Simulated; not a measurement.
Reactions of Cl3HOZr (`[OH][Zr]([Cl])([Cl])[Cl]`).

Calculated with an electronic-structure code (gas phase, PBE0-D4/def2-TZVP geometries, no zero-point term in ΔE). CBS: MP2 limit from def2 TZ/QZ plus the TZ coupled-cluster correction, frozen cores. This one scheme is used for every species. Functionals use def2-TZVPP. def2 core potentials past Kr. For Br, Ge, I, Zr outer-core shells are correlated without core-valence functions, which leaves a few kJ/mol of doubt a bond. Scalar relativity is left out up to krypton. One conformer a species, not always the lowest.

```tsv
reaction	PBE0-D4 (kcal/mol)	PBE-D4 (kcal/mol)	CCSD/CBS(def2) (kcal/mol)	ωB97M-V (kcal/mol)	CCSD(T)/CBS(def2) (kcal/mol)
`[OH][Zr]([Cl])([Cl])[Cl]` + `BBr` → `[Cl][Zr]([Cl])([Cl])[Br]` + `BO`	-18.6	-18.4	-17.5	-17.6	-18.1
`[OH][Zr]([Cl])([Cl])[Cl]` + `Ic1cccc2ccccc12` → `[Cl][Zr]([Cl])([Cl])[I]` + `Oc1cccc2ccccc12`	-0.7	0.0	3.7	2.4	3.5
`[OH][Zr]([Cl])([Cl])[Cl]` + `N[SiH2]C[SiH2]Cl` → `[NH2][Zr]([OH])([Cl])[Cl]` + `Cl[SiH2]C[SiH2]Cl`	9.4	8.8	9.5	9.5	9.7
`[OH][Zr]([Cl])([Cl])[Cl]` + HCl → `[Cl][Zr]([Cl])([Cl])[Cl]` + H₂O	-5.3	-5.1	-4.5	-3.5	-5.2
`[OH][Zr]([Cl])([Cl])[Cl]` + NH₃ → `[NH2][Zr]([Cl])([Cl])[Cl]` + H₂O	15.7	15.7	15.9	16.9	15.7
`[OH][Zr]([Cl])([Cl])[Cl]` + H₂S → `[SH][Zr]([Cl])([Cl])[Cl]` + H₂O	10.0	9.7	11.7	13.0	10.4
`[OH][Zr]([Cl])([Cl])[Cl]` + `C[SiH](O)O` → `[OH][Zr]([OH])([Cl])[Cl]` + `C[SiH](O)Cl`	6.1	5.6	6.5	5.8	6.7
`[OH][Zr]([Cl])([Cl])[Cl]` + H–F → `[F][Zr]([Cl])([Cl])[Cl]` + H₂O	-8.8	-9.9	-7.6	-8.9	-7.7
`[OH][Zr]([Cl])([Cl])[Cl]` + H₂O → `[OH][Zr]([OH])([Cl])[Cl]` + HCl	7.4	6.9	6.5	5.7	7.0
`[OH][Zr]([Cl])([Cl])[Cl]` + `C[NH][GeH]([F])[O]C` → `C[NH][Zr]([Cl])([Cl])[Cl]` + `C[O][GeH]([OH])[F]`	7.8	7.3	8.6	8.7	8.0
```

Largest T1 diagnostic: 0.016, for `[SH][Zr]([Cl])([Cl])[Cl]`.

Wall-clock times of runs on species here (2 to 19 atoms): PBE-D4/def2-TZVPP single point (25 runs), 0.2 to 13 s each on 2 to 4 threads, plus one NVIDIA H100 GPU for 4 of the runs; PBE0-D4/def2-TZVP vibrational analysis (20 runs), 0.8 s to 5.7 min each on 2 to 4 threads, plus one NVIDIA H100 GPU for 3 of the runs. They ran on various AMD EPYC, Arm Neoverse and Intel Xeon processors (where recorded). Some hosts and some GPUs were shared with other jobs. The program was a development build.
